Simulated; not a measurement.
Values are calculated unless marked as measured or tabulated.
All-electron atom: Eu2+ in [Xe] 4f7 (the NIST ground configuration).

Level of theory: scalar-relativistic Kohn-Sham, PBE, spin-polarised, spherical densities, finite nucleus; open shells are filled with parallel spins first (spin-orbit coupling, left out, can overturn this in heavy ions); Fermi nuclear charge, rms radius 5.1115 fm (a radial shooting solver on a logarithmic mesh with Libxc functionals).

Energy parts (eV):
total: -295052.38
kinetic: 316055.24
electron-nucleus: -718369.90
Hartree: 113849.79
exchange-correlation: -6587.50

Orbitals (lengths in bohr, moments of r in powers of bohr; <r^-3> diverges for s and p1/2; r(90%) holds 90 % of the orbital's charge):
orbital  occ.  eigenvalue (eV)   <1/r>  r(90%)      <r^4>  <r^-3>
1s up       1        -48375.17   70.22  0.0403  1.225e-06       -
1s down     1        -48375.17   70.22  0.0403  1.225e-06       -
2s up       1        -7954.285   16.27   0.147  0.0001961       -
2s down     1        -7954.251   16.27   0.147  0.0001961       -
2p up       3        -7088.887   15.23   0.137  0.0001459   10780
2p down     3        -7088.864   15.23   0.137  0.0001459   10780
3s up       1        -1760.823   5.961   0.366   0.007655       -
3s down     1        -1758.534   5.967   0.366   0.007627       -
3p up       3        -1491.430   5.611   0.371   0.008018    2243
3p down     3        -1489.152   5.618   0.371   0.007983    2249
3d up       5        -1130.907   5.325   0.352   0.006441   303.7
3d down     5        -1129.161   5.331   0.352   0.006399   304.4
4s up       1        -361.8397   2.506   0.813     0.1906       -
4s down     1        -356.2445   2.505   0.813     0.1905       -
4p up       3        -273.2595   2.304   0.872     0.2506   496.3
4p down     3        -267.6742   2.303   0.872     0.2508   495.8
4d up       5        -149.8278   2.024   0.984     0.4038   55.82
4d down     5        -144.2604   2.022   0.986     0.4083   55.69
4f up       7         -17.6306   1.429    1.63      4.144   6.943
4f down     0         -12.8264   1.363    1.86      7.850   6.440
5s up       1         -59.2993  0.9652    1.98      6.632       -
5s down     1         -56.1320  0.9445    2.02      7.170       -
5p up       3         -38.0787  0.8132    2.35      13.17   66.70
5p down     3         -35.7173  0.7896    2.41      14.66   61.56

The highest occupied level is 4f up at -17.631 eV. For comparison, the ionisation energy in NIST's Atomic Spectra Database is 24.84 eV (semi-empirical). In exact Kohn-Sham theory the highest level is minus the ionisation energy, but local and semilocal functionals leave it too shallow, through self-interaction and a potential that decays too fast; potentials with the right tail come closer. Summed over all electrons, <r^2> = 39.90 bohr^2, which gives a Langevin (diamagnetic) susceptibility term of -31.6 x 10^-6 cm^3/mol. The spin density at the nucleus is 1.14 e/bohr^3 (1s 0.01, 2s -0.74, 3s -14.03, 4s 1.02, 5s 14.87). Spin moment in Bohr magnetons: 7. The electron density at the nucleus is 6.057e+05 e/bohr^3 (large components only). The density falls to 0.001 e/bohr^3 at r = 3.48 bohr.

The calculation behind this took 0.21 s (wall time) on one thread (processor not recorded).
